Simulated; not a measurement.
C2H3ClN2Si, SMILES Cl[SiH]1N=CC=N1.

Geometry optimised at PBE0-D3(BJ)/def2-SVP. This is a generated structure with no PubChem entry under its InChIKey; it may be hypothetical.

Two levels are set side by side: PBE/def2-SVPD and PBE0/def2-SVPD. Energy differences of separate SCF runs at the same geometry; the states with an electron removed or added have multiplicity 2 and 2. Differences are taken from unrounded values.

```csv
quantity,PBE0
vertical ionisation energy (eV),10.16
vertical electron affinity (eV),0.93
vertical singlet–triplet gap (eV),3.02
```

Q: What does PBE give, and how far is it from PBE0? (An estimate is asked for; the answer gives what the named calculation found.)

A: 
| quantity | PBE | PBE minus PBE0 |
|---|---|---|
| vertical ionisation energy (eV) | 9.63 | -0.53 |
| vertical electron affinity (eV) | 0.98 | 0.06 |
| vertical singlet–triplet gap (eV) | 2.63 | -0.39 |
